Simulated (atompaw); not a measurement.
Cutoff test, fluorine, PAW (atompaw)

- Element: fluorine (F)
- Generator: atompaw 4.2.0.5
- Type: PAW
- Functional: PBE
- Relativity: non-relativistic
- Frozen core: [He]
- Valence charge: 7
- Reference configuration: 2s2 2p4.5 (charge +0.5)
- Partial waves: 2s (bound): rc 0.80 bohr; 2s channel at -2.3 Ry: rc 0.80 bohr; 2p (bound): rc 1.20 bohr; 2p channel at -0.5 Ry: rc 1.20 bohr
- Local potential: troulliermartins scheme with l = 2 at 0.5 Ry, radius 1.00 bohr
- Core correction: smooth core density matched at 0.85 bohr
- Augmentation charge: besselshape compensation charge, radius 1.00 bohr; PAW radius 1.20 bohr; waves and projectors: custom rrkj gramschmidtortho

The pseudo-atom Hamiltonian at the reference potential is diagonalised in spherical Bessel functions j_l(qr) that vanish at 20 bohr, with q² up to the cutoff. All-electron valence levels (Ry): 2s -2.8021, 2p -1.4143.

Problem. How do the lowest levels (Ry) of each channel move with the cutoff, and are there ghosts?

Solution.

```tsv
cutoff (Ry)	s #1	s #2	p #1	p #2	d #1	d #2	f #1	f #2	Σ f·Δε (mRy)
8	-2.5714	-0.1992	-0.4195	-0.0501	-0.0083	0.0833	0.0433	0.1713	4938.0
18	-2.7926	-0.2137	-0.9427	-0.0727	-0.0083	0.0831	0.0433	0.1713	2141.2
35	-2.8012	-0.2142	-1.3822	-0.0862	-0.0083	0.0831	0.0433	0.1713	146.4
50	-2.8016	-0.2143	-1.4129	-0.0871	-0.0083	0.0831	0.0433	0.1713	7.1
80	-2.8017	-0.2143	-1.4141	-0.0872	-0.0083	0.0831	0.0433	0.1713	1.8
120	-2.8019	-0.2143	-1.4143	-0.0872	-0.0083	0.0831	0.0433	0.1713	0.3
400	-2.8020	-0.2143	-1.4143	-0.0872	-0.0083	0.0831	0.0433	0.1713	0.0
```

Result: no extra level below or beside the all-electron valence levels (s, p, d, f tested); 10 mRy is reached at 50 Ry and 1 mRy at 100 Ry.

Cost: the atompaw run behind this took 0.23 s on one thread (processor not recorded).
